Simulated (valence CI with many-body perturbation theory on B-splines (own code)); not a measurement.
**E1 line list for Bk⁸³⁺**

Computed by relativistic CI+MBPT: four valence electrons over a frozen Dirac-Fock core [Ne], a basis of 11 s, 11 p, 10 d, 8 f, 5 g, 2 h functions for each j, with the one-electron correlation potential Σ1, the two-electron term Σ2, the three-electron term Σ3, Breit, model QED; selected CI, second order for the rest, scaled by the run's own slope (own B-spline code, finite nucleus).

No measured spectrum was set against this ion. As an estimate, large intervals hold to a few tenths of a per cent, small ones and those within an open d or f shell to about a per cent. Among the levels kept, up to 590 cm⁻¹ of a level comes from second order outside the variational space, and about a tenth of that is noise between levels of different J, which matters for small intervals.

Lines 1 to 50 of 542 in falling wavelength, among levels below 5208.4 eV, chosen from the strongest by gf and those to the six lowest levels. Wavelengths and rates use the calculated energies. Electric multipoles are in the length gauge, E1 and E2 with the static RPA response of the core. Weak lines are less certain than strong ones. Lines between different terms over intervals too small for the method are left out, as are lines whose strength nearly cancels. Where a level lies close to another of its J and parity, the split of strength between their lines is uncertain.

Levels are named by their leading jj configuration (3d3/2^4 stands for four electrons in 3d with j = 3/2), which in mixed levels can hold well under half, so a name can repeat and another be missing. Letters in brackets count levels of one name in rising energy.

| λ vac (Å) | Upper | Lower | A (s⁻¹) | S (a.u.) with core polarisation | S without |
| --- | --- | --- | --- | --- | --- |
| 57.21 | (3s 3p1/2 3d3/2 3d5/2) J=5 | (3s^2 3d3/2 3d5/2) J=4 | 2.39e+10 | 2.43e-02 | 2.46e-02 |
| 55.11 | (3s 3p1/2 3p3/2 3d3/2) J=4 | (3s^2 3p3/2 3d3/2) J=3 | 2.19e+10 | 1.63e-02 | 1.65e-02 |
| 50.50 | (3p1/2^2 3d3/2 3d5/2) J=4 | (3s 3p1/2 3d3/2 3d5/2) J=3 [d] | 2.63e+10 | 1.50e-02 | 1.52e-02 |
| 48.93 | (3s 3p1/2 3d5/2^2) J=5 | (3s^2 3d5/2^2) J=4 | 5.72e+10 | 3.63e-02 | 3.68e-02 |
| 48.81 | (3s 3p1/2 3p3/2 3d5/2) J=5 | (3s^2 3p3/2 3d5/2) J=4 | 4.40e+10 | 2.78e-02 | 2.81e-02 |
| 48.41 | (3s 3p1/2 3p3/2^2) J=3 | (3s^2 3p3/2^2) J=2 | 3.45e+10 | 1.35e-02 | 1.37e-02 |
| 48.24 | (3s 3p1/2^2 3p3/2) J=2 | (3s^2 3p1/2 3p3/2) J=2 | 2.74e+10 | 7.58e-03 | 7.68e-03 |
| 47.99 | (3s 3p1/2 3d5/2^2) J=3 [a] | (3s^2 3d5/2^2) J=2 | 5.23e+10 | 2.00e-02 | 2.02e-02 |
| 47.69 | (3s 3p1/2 3p3/2 3d5/2) J=4 [c] | (3s^2 3p3/2 3d5/2) J=3 | 3.15e+10 | 1.52e-02 | 1.54e-02 |
| 47.10 | (3s 3p1/2 3d3/2 3d5/2) J=4 [c] | (3s^2 3d3/2 3d5/2) J=4 | 2.75e+10 | 1.28e-02 | 1.29e-02 |
| 47.00 | (3s 3p1/2 3p3/2 3d5/2) J=3 [b] | (3s^2 3p3/2 3d5/2) J=2 | 4.29e+10 | 1.54e-02 | 1.56e-02 |
| 46.61 | (3s 3p1/2^2 3d5/2) J=3 | (3s^2 3p1/2 3d5/2) J=3 | 3.79e+10 | 1.32e-02 | 1.34e-02 |
| 46.47 | (3s 3p1/2 3p3/2 3d3/2) J=3 [c] | (3s^2 3p3/2 3d3/2) J=3 | 4.76e+10 | 1.65e-02 | 1.67e-02 |
| 46.09 | (3s 3p1/2^2 3p3/2) J=2 | (3s^2 3p1/2 3p3/2) J=1 | 3.63e+10 | 8.78e-03 | 8.90e-03 |
| 46.00 | (3s 3p1/2^2 3d5/2) J=3 | (3s^2 3p1/2 3d5/2) J=2 | 5.96e+10 | 2.00e-02 | 2.03e-02 |
| 45.59 | (3s 3p1/2 3d5/2^2) J=2 [b] | (3s^2 3d5/2^2) J=2 | 5.69e+10 | 1.33e-02 | 1.35e-02 |
| 45.27 | (3p1/2 3p3/2^2 3d3/2) J=3 [a] | (3s 3p3/2^2 3d3/2) J=2 [b] | 3.45e+10 | 1.11e-02 | 1.12e-02 |
| 45.02 | (3p1/2^2 3p3/2 3d5/2) J=3 | (3s 3p1/2 3p3/2 3d5/2) J=2 [c] | 5.26e+10 | 1.66e-02 | 1.68e-02 |
| 44.94 | (3s 3p1/2^2 3d3/2) J=1 | (3s^2 3p1/2 3d3/2) J=2 | 7.46e+10 | 1.00e-02 | 1.02e-02 |
| 44.84 | (3s 3p1/2 3d5/2^2) J=4 [b] | (3s^2 3d5/2^2) J=4 | 4.68e+10 | 1.87e-02 | 1.90e-02 |
| 44.74 | (3s 3p1/2 3d3/2 3d5/2) J=4 [a] | (3s 3p1/2 3p3/2 3d5/2) J=3 [c] | 2.93e+10 | 1.17e-02 | 1.18e-02 |
| 44.59 | (3p1/2 3p3/2^2 3d3/2) J=4 | (3s 3p3/2^2 3d3/2) J=4 | 3.67e+10 | 1.45e-02 | 1.46e-02 |
| 44.39 | (3s 3p1/2 3d3/2 3d5/2) J=3 [d] | (3s^2 3d3/2 3d5/2) J=4 | 4.47e+10 | 1.35e-02 | 1.37e-02 |
| 44.33 | (3s 3p1/2 3d5/2^2) J=3 [b] | (3s^2 3d5/2^2) J=4 | 6.03e+10 | 1.82e-02 | 1.84e-02 |
| 44.19 | (3p1/2^2 3d5/2^2) J=4 | (3s 3p1/2 3d5/2^2) J=3 [b] | 8.81e+10 | 3.38e-02 | 3.42e-02 |
| 43.94 | (3s 3p1/2 3p3/2 3d5/2) J=3 [d] | (3s^2 3p3/2 3d5/2) J=3 | 4.61e+10 | 1.35e-02 | 1.37e-02 |
| 43.74 | (3p1/2 3p3/2^2 3d3/2) J=3 [a] | (3s 3p3/2^2 3d3/2) J=3 [a] | 4.30e+10 | 1.24e-02 | 1.26e-02 |
| 43.69 | (3p1/2^2 3d5/2^2) J=4 | (3s 3p1/2 3d5/2^2) J=4 [b] | 7.38e+10 | 2.73e-02 | 2.77e-02 |
| 43.50 | (3s 3p1/2 3p3/2^2) J=2 [b] | (3s^2 3p3/2^2) J=2 | 5.46e+10 | 1.11e-02 | 1.12e-02 |
| 43.41 | (3s 3p1/2^2 3d3/2) J=1 | (3s 3p1/2^2 3p3/2) J=1 | 3.06e+10 | 3.71e-03 | 3.75e-03 |
| 43.25 | (3s 3p1/2^2 3d5/2) J=2 | (3s^2 3p1/2 3d5/2) J=3 | 8.50e+10 | 1.70e-02 | 1.72e-02 |
| 43.19 | (3s 3p1/2^2 3d3/2) J=2 | (3s^2 3p1/2 3d3/2) J=2 | 6.31e+10 | 1.25e-02 | 1.27e-02 |
| 43.19 | (3p1/2^2 3d5/2^2) J=2 | (3s 3p1/2 3d5/2^2) J=1 [a] | 6.25e+10 | 1.24e-02 | 1.26e-02 |
| 43.02 | (3p1/2^2 3d3/2 3d5/2) J=3 | (3s 3p1/2 3d3/2 3d5/2) J=3 [b] | 8.49e+10 | 2.34e-02 | 2.36e-02 |
| 42.96 | (3p1/2^2 3d5/2^2) J=2 | (3s 3p1/2 3d5/2^2) J=2 [b] | 1.00e+11 | 1.96e-02 | 1.99e-02 |
| 42.95 | (3s 3p3/2^2 3d3/2) J=1 [a] | (3s 3p3/2^3) J=2 | 9.07e+10 | 1.06e-02 | 1.08e-02 |
| 42.94 | (3s 3p1/2^2 3p3/2) J=1 | (3s^2 3p1/2 3p3/2) J=2 | 8.24e+10 | 9.65e-03 | 9.77e-03 |
| 42.85 | (3p1/2^2 3p3/2 3d3/2) J=3 | (3s 3p1/2 3p3/2 3d3/2) J=3 [c] | 4.34e+10 | 1.18e-02 | 1.20e-02 |
| 42.55 | (3s 3p1/2 3d3/2^2) J=2 [b] | (3s 3p1/2 3p3/2 3d3/2) J=2 [b] | 5.79e+10 | 1.10e-02 | 1.12e-02 |
| 42.44 | (3p1/2^2 3p3/2 3d5/2) J=1 | (3s 3p1/2 3p3/2 3d5/2) J=1 [c] | 9.29e+10 | 1.05e-02 | 1.06e-02 |
| 42.21 | (3p1/2^2 3d3/2 3d5/2) J=2 | (3s 3p1/2 3d3/2 3d5/2) J=2 [b] | 6.31e+10 | 1.17e-02 | 1.18e-02 |
| 42.20 | (3p1/2^2 3p3/2 3d5/2) J=2 | (3s 3p1/2 3p3/2 3d5/2) J=2 [b] | 5.64e+10 | 1.05e-02 | 1.06e-02 |
| 41.95 | (3p1/2^2 3d5/2^2) J=0 | (3s 3p1/2 3d5/2^2) J=1 [b] | 3.36e+11 | 1.22e-02 | 1.24e-02 |
| 41.84 | (3p1/2^2 3p3/2 3d5/2) J=3 | (3s 3p1/2 3p3/2 3d5/2) J=4 [c] | 5.65e+10 | 1.43e-02 | 1.45e-02 |
| 41.78 | (3s 3p1/2^2 3d3/2) J=2 | (3s 3p1/2^2 3p3/2) J=1 | 2.21e+10 | 3.97e-03 | 4.02e-03 |
| 41.55 | (3s^2 3p1/2 3d3/2) J=2 | (3s^2 3p1/2 3p3/2) J=2 | 2.35e+10 | 4.16e-03 | 4.20e-03 |
| 41.49 | (3s 3p1/2 3p3/2 3d5/2) J=3 [c] | (3s^2 3p3/2 3d5/2) J=4 | 6.62e+10 | 1.63e-02 | 1.65e-02 |
| 41.23 | (3s 3p1/2^2 3p3/2) J=1 | (3s^2 3p1/2 3p3/2) J=1 | 3.38e+10 | 3.51e-03 | 3.55e-03 |
| 41.03 | (3p1/2^2 3d5/2^2) J=2 | (3s 3p1/2 3d5/2^2) J=3 [a] | 1.45e+11 | 2.48e-02 | 2.51e-02 |
| 41.02 | (3s 3p1/2 3p3/2 3d5/2) J=4 [c] | (3s^2 3p3/2 3d5/2) J=4 | 3.68e+10 | 1.13e-02 | 1.14e-02 |

Cost: the run behind this took 1.7 min on one thread of Arm Neoverse V2. The host was shared with other jobs.
